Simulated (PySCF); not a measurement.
## A ladder of Hamiltonians for Cf⁹⁶⁺ (californium, charge +96)

Occupied: 1s1/2. Hartree-Fock calculated with PySCF 2.14 in an even-tempered Gaussian basis (15 s from 35 bohr⁻², ratio 2.7; 13 p from 41 bohr⁻², ratio 2.7), Gaussian nucleus throughout. NR is non-relativistic, sf-X2C the spin-free one-electron X2C Hamiltonian, X2C adds the bare one-electron spin-orbit term, X2C-SNSO screens it by Boettger's factors, DC is four-component Dirac-Coulomb, and the Gaunt and Breit terms are added at first order (total energies over the DC spinors, levels after relaxing the spinors in that mean field). QED terms are absent. Levels marked empty are virtual spinors of this ion.

```tsv
Hamiltonian	E (hartree)
NR	-9541.3371
sf-X2C	-11192.0349
X2C	-11192.0349
X2C-SNSO	-11192.0349
DC	-11200.6303
DC+Gaunt	-11185.5537
DC+Breit	-11185.5537
```

| level (eV) | NR | sf-X2C | X2C | X2C-SNSO | DC | DC+Gaunt | DC+Breit |
| --- | --- | --- | --- | --- | --- | --- | --- |
| 1s1/2 | -128986.3 | -151095.5 | -151095.5 | -151095.5 | -151327.9 | -150920.0 | -150920.0 |
| 2s1/2 (empty) | -31608.0 | -38514.8 | -38514.8 | -38514.8 | -38547.0 | -38497.4 | -38503.7 |
| 2p1/2 (empty) | -31425.8 | -33860.0 | -38295.1 | -38231.9 | -38229.6 | -38127.3 | -38139.5 |
| 2p3/2 (empty) | -31425.8 | -33860.0 | -32411.6 | -32424.8 | -32439.7 | -32397.4 | -32409.7 |
| 3s1/2 (empty) | -13961.8 | -16353.5 | -16353.5 | -16353.5 | -16362.7 | -16349.0 | -16350.9 |

How large are the two-electron picture-change error of X2C and the Breit correction in the total energy?

X2C-1e lies 8.5954 hartree above Dirac-Coulomb; Gaunt adds 15.0766 and the full Breit term 15.0766 hartree.

| interval (eV) | X2C | X2C-SNSO | DC | DC+Gaunt | DC+Breit |
| --- | --- | --- | --- | --- | --- |
| 2p3/2 − 2p1/2 | 5884 | 5807 | 5790 | 5730 | 5730 |

Weight of the small component: 1s1/2 0.149, 2s1/2 0.0377, 2p1/2 0.0377, 2p3/2 0.0319, 3s1/2 0.0162.

Koopmans' value for the highest occupied level at DC+Breit: 150920.0 eV, against an ionisation energy of 150593 ± 5 eV (theoretical estimate listed by NIST; NIST Atomic Spectra Database, ionization energies); the former lacks relaxation, correlation, QED and recoil.

The whole ladder took 60 s of wall time on 1 thread of Neoverse-N1 (shared host), launched as `OMP_NUM_THREADS=1 python relrun2.py TASK.json OUT` (a driver that calls PySCF for each Hamiltonian).
